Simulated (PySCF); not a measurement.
B(H)3(PH3) (BH6P), SMILES B.P (of its parts, which are bonded in the computed structure), neutral, multiplicity 1. Atoms are numbered in the order given.

```xyz
8

B      0.0000     0.0000     1.3790
H     -1.0142     0.5855     1.6651
H      0.0000    -1.1711     1.6651
H      1.0142     0.5855     1.6651
P      0.0000     0.0000    -0.5507
H     -1.0758    -0.6211    -1.2100
H      1.0758    -0.6211    -1.2100
H      0.0000     1.2422    -1.2100
```
Charge 0, spin multiplicity 1.

Geometry optimised at B3LYP-D3(BJ)/def2-TZVP. The isomer is the one that the SMILES or the coordinates give; other isomers of the formula were not compared.

Two levels are set side by side: PBE/pcSseg-2 (PySCF) and PBE0/pcSseg-2 (PySCF). GIAO shifts against BF3 (¹¹B), PH3 (³¹P), TMS (¹H) at the same level; non-relativistic, no solvent, atoms listed together averaged. Differences are taken from unrounded values.

```tsv
quantity	PBE0
δ(¹¹B) of B1 (ppm)	-63.1
δ(¹H) of H2, H3, H4 (ppm)	1.02
δ(³¹P) of P5 (ppm)	137.0
δ(¹H) of H6, H7, H8 (ppm)	4.30
```

Q: What does PBE give, and how far is it from PBE0? (The exact figures need the calculation; the answer reports its results.)

A: 
| quantity | PBE | PBE minus PBE0 |
|---|---|---|
| δ(¹¹B) of B1 (ppm) | -65.5 | -2.4 |
| δ(¹H) of H2, H3, H4 (ppm) | 1.08 | 0.05 |
| δ(³¹P) of P5 (ppm) | 140.3 | 3.3 |
| δ(¹H) of H6, H7, H8 (ppm) | 4.43 | 0.13 |

Rough cost on one machine, each run with all the roots and properties that it gave: PBE0 against PBE within a factor of 2.
